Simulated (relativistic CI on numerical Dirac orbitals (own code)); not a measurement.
# Line list: Electric-dipole lines, Pa⁷⁷⁺

Method of calculation: Dirac-Coulomb-Breit CI, orbitals from a KLI potential per configuration, model QED, unscaled Slater integrals (own radial code, finite nucleus).

Configuration list (outside the closed core [Ne]): 3s²3p², 3s²3p3d, 3s3p³, 3s²3d², 3p⁴, 3s3p²3d, 3p²3d², 3s3p3d², 3p³3d, 3s²3d4s, 3s²3d4p, 3s²3p4s, 3s3p3d4s, 3p³4s, 3s²3p4p, 3s3p3d4p, 3p³4p, 3s²3p4d, 3s²3p4f, 3p²3d4s, 3s3p²4s, 3p²3d4p, 3s3p²4p, 3s3p²4d, 3s3p²4f, 3s²4s², 3s²3p5s, 3s²4s4p, 3s²3p5p, 3s²3p5d, 3s²3p5f, 3s²4p², 3s²3p5g, 3s3p4s², 3s3p4s4p, 3s3p²5s. Levels of other configurations are missing.

| λ vac (Å) | Lower | Upper | A (s⁻¹) | log gf | S velocity/length |
| --- | --- | --- | --- | --- | --- |
| 2.5989 | 3s3p³ ³P°2 [4] | 3s3p²4d ³D3 [359] | 2.66e+14 | 0.28 | 0.98 |
| 2.6014 | 3s²3p² ³P1 [2] | 3s²3p4d ³P°2 [349] | 2.22e+14 | 0.05 | 0.98 |
| 2.6045 | 3s²3p² ¹D2 [3] | 3s²3p4d ³F°3 [350] | 2.76e+14 | 0.29 | 0.98 |
| 2.7181 | 3s²3p3d ³F°2 [6] | 3s²3p4f ³G3 [353] | 5.51e+14 | 0.63 | 0.99 |
| 2.7229 | 3s3p²3d ³D1 [10] | 3s3p²4f ³F°2 [363] | 5.10e+14 | 0.45 | 0.97 |
| 2.7268 | 3s3p²3d ³D2 [11] | 3s3p²4f ³F°3 [364] | 5.56e+14 | 0.64 | 0.98 |
| 2.7518 | 3s²3p3d ³D°1 [7] | 3s²3p4f ³F2 [354] | 3.68e+14 | 0.32 | 0.99 |
| 2.8390 | 3s²3p3d ³F°3 [9] | 3s²3p4f ³G4 [356] | 5.65e+14 | 0.79 | 1.00 |
| 2.8394 | 3s²3p3d ³P°2 [8] | 3s²3p4f ³D3 [355] | 5.27e+14 | 0.65 | 0.99 |
| 2.8411 | 3s3p²3d ³D3 [12] | 3s3p²4f ³F°4 [365] | 5.73e+14 | 0.80 | 0.98 |
| 2.8480 | 3s3p²3d ³D2 [13] | 3s3p²4f ³F°3 [366] | 5.51e+14 | 0.67 | 0.98 |
| 9.3511 | 3s²3p² ³P0 [1] | 3s²3p3d ³D°1 [7] | 3.20e+13 | 0.10 | 1.02 |
| 9.3745 | 3s²3p² ³P1 [2] | 3s²3p3d ³P°1 [23] | 2.64e+13 | 0.02 | 1.01 |
| 9.4085 | 3s²3p3d ³F°3 [9] | 3s²3d² ¹G4 [71] | 2.15e+13 | 0.41 | 1.01 |
| 9.4329 | 3s3p²3d ³D3 [12] | 3s3p3d² ³F°4 [97] | 2.21e+13 | 0.42 | 0.98 |
| 9.4442 | 3s²3p² ¹D2 [3] | 3s²3p3d ³D°2 [25] | 2.60e+13 | 0.24 | 1.01 |
| 9.4468 | 3s3p³ ³P°2 [4] | 3s3p²3d ³D2 [42] | 2.08e+13 | 0.14 | 1.02 |
| 9.5476 | 3s²3p² ¹D2 [3] | 3s²3p3d ³F°3 [22] | 1.39e+13 | 0.12 | 1.03 |
| 9.6264 | 3s²3p3d ³D°1 [7] | 3s²3d² ³F2 [46] | 3.31e+13 | 0.36 | 1.01 |
| 9.8093 | 3s²3p3d ³F°2 [6] | 3s3p²3d ³G3 [40] | 1.45e+13 | 0.17 | 1.01 |

Terms are leading LS components. Brackets give the number of a level in order of energy, since labels repeat. The list gives strong lines, with weight on those to low levels, among the lowest 400 of 1108 levels, so that lines to higher ones, which can be the strongest, are missing. Levels whose partners in the same complex of configurations lie outside the list can be far off, and so can their lines. Rates are taken at the computed energies, electric ones in the length gauge. A velocity-to-length ratio far from 1 marks an uncertain rate.

At this charge energies of transitions that change n are usually good to better than 1 %, and those within a shell (Δn = 0) to a few per cent.

LS names give the leading component of a level, which can be under half, so a name can repeat, a term be missing and a line seem to break the LS rules.

The calculation behind this took 6.1 s (wall time) on one thread (processor not recorded).
